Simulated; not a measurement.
Consider the formal exchange of groups at the Si–Te bond: `N[SiH]([GaH2])[TeH]` + CH₄ → `C[SiH](N)[GaH2]` + H₂Te.

Computed with an electronic-structure code on PBE0-D4/def2-TZVP structures; ΔE is electronic, products minus reactants. CCSD(T)/CBS adds triple-zeta CCSD(T) − MP2 to the extrapolated MP2 energy (def2 sets, frozen cores). This one scheme is used for every species. DFT in def2-TZVPP. B3LYP here is the variant with VWN-RPA as its local correlation; programs differ in this. HSE06 is defined as in plane-wave codes. Elements past krypton have def2 core potentials. For Ga, Te outer-core shells are correlated without core-valence functions, which leaves a few kJ/mol of doubt a bond. Scalar relativity is left out up to krypton. Each species was taken in one conformer, which may not be the lowest. Close contacts that the SMILES don't draw, and that count in the energies: Te···Ga 2.88 Å in `N[SiH]([GaH2])[TeH]`.

`N[SiH]([GaH2])[TeH]`:

Z-matrix (Å, degrees):
```
Si
Ga 1 2.362
Te 1 2.695 2 69.0
N 1 1.703 2 124.2 3 -104.9
H 1 1.485 2 127.0 3 87.1
H 2 1.566 1 114.5 3 91.4
H 2 1.559 1 119.2 3 -94.4
H 3 1.657 1 90.5 2 94.5
H 4 1.007 1 122.7 2 155.6
H 4 1.006 1 121.0 2 -0.2
```

CH₄:

Z-matrix (Å, degrees):
```
C
H 1 1.090
H 1 1.090 2 109.5
H 1 1.090 2 109.5 3 -120.0
H 1 1.090 2 109.5 3 120.0
```

`C[SiH](N)[GaH2]`:

Z-matrix (Å, degrees):
```
C
Si 1 1.874
H 1 1.093 2 110.6
H 1 1.094 2 110.6 3 119.2
H 1 1.092 2 111.4 3 -120.7
N 2 1.731 1 108.5 3 -178.8
Ga 2 2.414 1 114.1 3 61.2
H 2 1.505 1 105.9 3 -56.1
H 6 1.009 2 119.8 1 57.2
H 6 1.007 2 119.2 1 -161.6
H 7 1.580 2 121.4 1 143.9
H 7 1.577 2 122.4 1 -37.3
```

H₂Te:

Z-matrix (Å, degrees):
```
Te
H 1 1.656
H 1 1.656 2 90.4
```

| level | ΔE (kJ/mol) | difference from CCSD(T)/CBS |
| --- | --- | --- |
| LDA (SPW92) | 120.2 | 10.7 |
| PBE-D4 | 116.0 | 6.5 |
| revPBE-D4 | 109.6 | 0.1 |
| r2SCAN-D4 | 112.4 | 2.9 |
| B97M-V | 97.9 | -11.6 |
| PBE0-D4 | 110.1 | 0.6 |
| B3LYP-D4 | 100.7 | -8.8 |
| r2SCANh-D4 | 111.0 | 1.5 |
| r2SCAN0-D4 | 108.9 | -0.6 |
| HSE06-D4 | 111.0 | 1.5 |
| BHLYP-D4 | 98.3 | -11.2 |
| CAM-B3LYP-D4 | 89.1 | -20.4 |
| ωB97X-V | 90.9 | -18.6 |
| ωB97M-V | 95.8 | -13.7 |
| B2PLYP | 97.9 | -11.6 |
| PBE-QIDH | 106.6 | -2.9 |
| revPBE | 106.1 | -3.4 |
| BLYP | 95.0 | -14.5 |
| r2SCAN | 111.8 | 2.3 |
| PBE0 | 105.9 | -3.6 |
| r2SCANh | 110.1 | 0.6 |
| r2SCAN0 | 107.8 | -1.7 |
| HSE06 | 106.7 | -2.8 |
| BHLYP | 86.0 | -23.5 |
| CAM-B3LYP | 84.2 | -25.3 |
| LC-ωPBE | 90.1 | -19.4 |
| RPA@PBE/def2-TZVPP | 92.8 | -16.7 |
| HF/def2-SVP | 75.5 | -34.0 |
| MP2/def2-SVP | 106.2 | -3.3 |
| CCSD/def2-SVP | 94.8 | -14.7 |
| CCSD(T)/def2-SVP | 100.2 | -9.3 |
| HF/def2-TZVPP | 69.9 | -39.6 |
| MP2/def2-TZVPP | 109.8 | 0.3 |
| SCS-MP2/def2-TZVPP | 97.9 | -11.6 |
| CCSD/def2-TZVPP | 90.2 | -19.3 |
| CCSD(T)/def2-TZVPP | 98.0 | -11.5 |
| MP2/def2-QZVPP | 116.0 | 6.5 |
| SCS-MP2/def2-QZVPP | 103.3 | -6.2 |
| HF/CBS(def2) | 68.8 | -40.7 |
| MP2/CBS(def2) | 121.3 | 11.8 |
| CCSD(T)/CBS | 109.5 | 0 |

Question: What do rigid-rotor, harmonic-oscillator terms from PBE0-D4/def2-TZVP frequencies (298.15 K, 1 bar) make of the CCSD(T)/CBS value? (An estimate is asked.)

Answer: Computed: ΔZPE = -11.9 kJ/mol, ΔH = +97.6 kJ/mol, ΔS = 28 J/(mol·K), ΔG = +89.4 kJ/mol.

Largest T1 diagnostic among the species: 0.013.

From BLYP to BHLYP (50 % exact exchange), in def2-TZVPP and without D4, ΔE moves by −9.0 kJ/mol. The D4 term adds +8.1 kJ/mol with B3LYP and +4.2 kJ/mol with PBE0; it sums over pairs of atoms, weighted by their polarisabilities, and B3LYP, whose exchange is more repulsive, gets the larger term.

CCSD(T)/CBS has its own doubt, a few kJ/mol and more with outer-core shells, so smaller differences from it don't rank the levels.

Wall times of runs on species here (3 to 12 atoms): HSE06-D4/def2-TZVPP single point, 0.35 s on 2 threads; PBE0-D4/def2-TZVPP single point (4 runs), 0.25 to 4.2 s each on 2 to 4 threads; r2SCANh-D4/def2-TZVPP single point (4 runs), 0.5 to 6.5 s each on 2 to 4 threads; B97M-V/def2-TZVPP single point (4 runs), 0.9 to 11 s each on 2 to 4 threads; wB97M-V/def2-TZVPP single point (4 runs), 0.9 to 16 s each on 2 to 4 threads; PBE0-D4/def2-TZVP vibrational analysis (4 runs), 1.5 s to 2.8 min each on 2 to 4 threads. They ran on Arm Neoverse V1 or Intel Xeon 6985P-C (where recorded). Some hosts were shared, so the times are rough. The program was a development build.
